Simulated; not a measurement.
All-electron atom: Rn IV in [Hg] 6p3. Calculated with a radial shooting solver on a logarithmic mesh with Libxc functionals: Dirac Kohn-Sham, PBE, spin-unpolarised, spherical densities, finite nucleus; open shells are shared between the two j in proportion to 2j + 1; Fermi nuclear charge, rms radius 5.6915 fm.

Radial electron density D(r) = 4 pi r^2 rho(r):

```
   r/bohr * D(r) (the largest magnitude, 163, reaches the edge; | marks zero)
 0.002235 |              *
 0.002602 |                 *
 0.003005 |                    *
 0.003498 |                        *
  0.00404 |                           *
 0.004703 |                               *
 0.005475 |                                   *
 0.006323 |                                      *
 0.007361 |                                        *
  0.00857 |                                          *
 0.009897 |                                           *
  0.01152 |                                          *
  0.01341 |                                         *
  0.01549 |                                       *
  0.01803 |                                      *
  0.02099 |                                     *
  0.02425 |                                       *
  0.02823 |                                          *
  0.03286 |                                               *
  0.03795 |                                                   *
  0.04418 |                                                      *
  0.05143 |                                                     *
   0.0594 |                                                  *
  0.06915 |                                             *
  0.07986 |                                           *
  0.09297 |                                            *
   0.1082 |                                                 *
    0.125 |                                                    *
   0.1455 |                                                  *
   0.1694 |                                          *
   0.1956 |                                  *
   0.2278 |                              *
   0.2651 |                                *
   0.3062 |                                   *
   0.3565 |                                  *
    0.415 |                            *
   0.4793 |                    *
   0.5579 |              *
   0.6495 |           *
   0.7501 |         *
   0.8733 |        *
    1.017 |      *
    1.174 |    *
    1.367 |  *
    1.579 | *
    1.838 | *
    2.139 |*
    2.471 |*
    2.876 *
    3.348 *
    3.867 *
    4.502 *
    5.241 *
    6.053 *
```

D(r) has 4 maxima, at r = 0.00998, 0.0464, 0.129, 0.326 bohr, and minima at 0.0199, 0.0818, 0.231 bohr, inside which lie 2.04, 10.94, 30.05 electrons.

The calculation behind this took 0.19 s (wall time) on one thread (processor not recorded).
